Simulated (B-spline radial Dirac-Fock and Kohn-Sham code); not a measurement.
K-line shifts caused by a second vacancy in Fr⁺

System: the Fr⁺ ion, configuration 1s2 2s2 2p6 3s2 3p6 3d10 4s2 4p6 4d10 4f14 5s2 5p6 5d10 6s2 6p6, inside a Watson sphere of charge -1 and radius 1.8 Å (a model of the Madelung potential; inside it an electron's potential energy is raised by 8.0 eV).

Input of the calculation (task.json; shells as n, l, electrons):

```json
{"items": [{
  "Z": 87,
  "q": 1,
  "cfg": [[1, 0, 2], [2, 0, 2], [2, 1, 6], [3, 0, 2], [3, 1, 6], [3, 2, 10], [4, 0, 2], [4, 1, 6], [4, 2, 10], [4, 3, 14], [5, 0, 2], [5, 1, 6], [5, 2, 10], [6, 0, 2], [6, 1, 6]],
  "A": 223,
  "rrms": 5.6951,
  "watson": [-1, 1.8],
  "do": ["binding", "quiet", "double"]
}]}
```

Launch: `python xray_run.py task.json out`

Calculated with an atomic code on a B-spline grid, using Dirac-Fock (average of configuration) total-energy differences with a finite nucleus, the Breit interaction including its frequency dependence, and self-energy and vacuum-polarisation corrections. Each two-hole energy is an average over J within one jj subconfiguration, not an observable level; in light atoms, where LS coupling holds, the j-resolved values are not observed lines, and for a K spectator the Kα1 hypersatellite is nearly forbidden. Correlation and solid-state effects are left out.

Lines without a spectator: Kα2 (K-L2) 83223.7 eV, Kα1 (K-L3) 86099.0 eV, Kβ3 (K-M2) 96802.0 eV, Kβ1 (K-M3) 97460.7 eV. Shifts in eV with one spectator hole (a dash: not computed, or left out as unreliable):

| spectator hole | Kα2 | Kα1 | Kβ3 | Kβ1 |
| --- | --- | --- | --- | --- |
| K (1s) | +1270.6 | +1409.7 | +1657.6 | +1690.9 |
| L2 (2p1/2) | +173.9 | +246.8 | – | +437.9 |
| L3 (2p3/2) | +107.7 | +127.2 | +289.4 | – |
| M2 (3p1/2) | – | +41.4 | +72.7 | +86.9 |
| M3 (3p3/2) | +17.60 | – | +53.7 | +55.9 |
| M4 (3d3/2) | +5.24 | +2.31 | – | – |
| M5 (3d5/2) | -0.98 | +4.22 | – | – |
